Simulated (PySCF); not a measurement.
Isomers of C3H4Cl2. All species are isolated molecules in the gas phase. Strings in code marks are SMILES.

The HOMO–LUMO gap from two functionals at the same geometries (B3LYP-D3(BJ)/def2-TZVP), both in PySCF: PBE-D3(BJ)/def2-TZVP and B3LYP-D3(BJ)/def2-TZVP. B3LYP has the VWN-RPA correlation part, as in Gaussian. 

```
species         PBE-D3(BJ)/def2-TZVP (eV)  B3LYP-D3(BJ)/def2-TZVP (eV)
--------------  -------------------------  ---------------------------
`C/C(Cl)=C\Cl`                       4.68                         6.37
`ClC1(Cl)CC1`                        5.54                         7.50
`CC=C(Cl)Cl`                         4.83                         6.52
```

Over these rows, drawn at random from the members with no instability flagged (it was tested for open shells, ions and some series alone), PBE minus B3LYP-D3(BJ): mean -1.78 eV, from -1.96 eV to -1.69 eV.
